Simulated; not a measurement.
Values are calculated unless marked as measured or tabulated.
All-electron atom: Bh11+ in [Rn] 5f10. Code: a radial shooting solver on a logarithmic mesh with Libxc functionals. Model: scalar-relativistic Kohn-Sham, PBE, spin-polarised, spherical densities, finite nucleus; open shells are filled with parallel spins first (spin-orbit coupling, left out, can overturn this in heavy ions); Fermi nuclear charge, rms radius 5.97 fm (estimated from 0.836 A^(1/3) + 0.57 fm).

Unscreened Slater integrals over Kohn-Sham orbitals (eV). They are taken over the spin-up orbitals.

| integral | value |
|---|---|
| F0(6p,6p) | 20.935 |
| F2(6p,6p) | 11.580 |
| F0(6p,5f) | 24.156 |
| F2(6p,5f) | 10.215 |
| G2(6p,5f) | 4.8779 |
| G4(6p,5f) | 3.9721 |
| F0(6p,6s) | 22.488 |
| G1(6p,6s) | 13.798 |
| F0(5f,5f) | 32.213 |
| F2(5f,5f) | 16.590 |
| F4(5f,5f) | 11.120 |
| F6(5f,5f) | 8.2862 |
| F0(5f,6s) | 27.284 |
| G3(5f,6s) | 7.1886 |
| F0(6s,6s) | 24.711 |

Derived for the open shells (J is the average intra-shell exchange parameter used in DFT+U). 5f: F4/F2 = 0.670, F6/F2 = 0.499, J = (286 F2 + 195 F4 + 250 F6)/6435 = 1.396 eV.

The calculation behind this took 0.31 s of wall time on one thread (processor not recorded).
